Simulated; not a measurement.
The numbers below are computed, except where a source is named.
All-electron atom: the rhenium ion Re+ in [Xe] 4f14 5d(3/2: 4, 5/2: 0) 6s1 6p(1/2: 1, 3/2: 0) (not the ground configuration).

Level of theory: Dirac Kohn-Sham, PBE, spin-unpolarised, spherical densities, finite nucleus; Fermi nuclear charge, rms radius 5.3698 fm (a radial shooting solver on a logarithmic mesh with Libxc functionals).

Energy parts (eV):
| part | energy |
|---|---|
| total | -454824.12 |
| kinetic | 514083.02 |
| electron-nucleus | -1136809.95 |
| Hartree | 176950.59 |
| exchange-correlation | -9047.79 |

Orbitals (lengths in bohr, moments of r in powers of bohr):
| orbital | occ. | eigenvalue (eV) | <r^4> | <r^2> | <1/r> | small-component weight |
|---|---|---|---|---|---|---|
| 1s1/2 | 2 | -71543.42 | 5.462e-07 | 0.0004481 | 88.71 | 8.02e-02 |
| 2s1/2 | 2 | -12405.55 | 0.00008128 | 0.006820 | 21.63 | 1.82e-02 |
| 2p1/2 | 2 | -11873.36 | 0.00004881 | 0.004860 | 21.60 | 1.83e-02 |
| 2p3/2 | 4 | -10433.76 | 0.00007195 | 0.006057 | 18.04 | 1.65e-02 |
| 3s1/2 | 2 | -2880.642 | 0.002993 | 0.04448 | 7.942 | 6.01e-03 |
| 3p1/2 | 2 | -2642.494 | 0.002634 | 0.04075 | 7.858 | 5.96e-03 |
| 3p3/2 | 4 | -2329.862 | 0.003510 | 0.04730 | 6.936 | 5.43e-03 |
| 3d3/2 | 4 | -1928.993 | 0.002372 | 0.03659 | 6.831 | 5.32e-03 |
| 3d5/2 | 6 | -1861.127 | 0.002588 | 0.03839 | 6.614 | 5.17e-03 |
| 4s1/2 | 2 | -610.0723 | 0.06979 | 0.2193 | 3.342 | 1.99e-03 |
| 4p1/2 | 2 | -510.6033 | 0.07591 | 0.2256 | 3.232 | 1.90e-03 |
| 4p3/2 | 4 | -437.6740 | 0.1011 | 0.2605 | 2.911 | 1.70e-03 |
| 4d3/2 | 4 | -274.1712 | 0.1282 | 0.2822 | 2.699 | 1.50e-03 |
| 4d5/2 | 6 | -260.6959 | 0.1403 | 0.2952 | 2.622 | 1.45e-03 |
| 5s1/2 | 2 | -96.3333 | 2.124 | 1.204 | 1.307 | 4.57e-04 |
| 5p1/2 | 2 | -66.1918 | 3.215 | 1.453 | 1.180 | 3.81e-04 |
| 5p3/2 | 4 | -55.1266 | 4.534 | 1.721 | 1.067 | 3.25e-04 |
| 4f5/2 | 6 | -54.9451 | 0.3857 | 0.4120 | 2.180 | 1.05e-03 |
| 4f7/2 | 8 | -52.4329 | 0.4131 | 0.4252 | 2.149 | 1.03e-03 |
| 5d3/2 | 4 | -16.2107 | 23.67 | 3.596 | 0.7477 | 1.64e-04 |
| 5d5/2 | 0 | -15.2072 | 27.31 | 3.854 | 0.7214 | 1.54e-04 |
| 6s1/2 | 1 | -14.2737 | 113.8 | 8.676 | 0.4584 | 6.70e-05 |
| 6p1/2 | 1 | -8.8063 | 273.9 | 13.25 | 0.3686 | 4.32e-05 |
| 6p3/2 | 0 | -7.8076 | 378.2 | 15.63 | 0.3373 | 3.69e-05 |

The highest occupied level is 6p1/2 at -8.806 eV. The configuration is held as typed, so some empty levels lie below it. The electron density at the nucleus is 1.547e+06 e/bohr^3. The density falls to 0.001 e/bohr^3 at r = 4.55 bohr.

The run behind this took 0.28 s (wall time) on one thread (processor not recorded).
